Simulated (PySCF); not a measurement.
Mg(OSiH3)2 (H6MgO2Si2), SMILES [SiH3][O][Mg][O][SiH3]. Heavy atoms are numbered as in [Mg:1]([O:2][SiH3:3])[O:7][SiH3:8]. Hydrogens are named by the atom that carries them.

Coordinates come from a PBE0-D3(BJ)/def2-SVP optimisation. The structure was generated by enumeration; whether it is a known compound was not checked. One conformer was computed; it need not be the lowest.

Calculation: PBE/def2-TZVP run with PySCF.

Atomic charges (e), one atom of each kind:

| atom | Mulliken | IAO | Löwdin | meta-Löwdin |
|---|---|---|---|---|
| Mg1 | [?] | 1.70 | 0.58 | 1.58 |
| O2 | [?] | -1.19 | -0.22 | -1.12 |
| Si3 (SiH3) | [?] | 0.82 | 0.08 | 0.69 |
| H on Si3 | [?] | -0.16 | -0.05 | -0.12 |

Some entries are withheld; supply them. (An estimate is asked for; the answer gives what the named calculation found.)


- Mg1, Mulliken: 1.01
- O2, Mulliken: -0.58
- Si3 (SiH3), Mulliken: 0.23
- H on Si3, Mulliken: -0.05
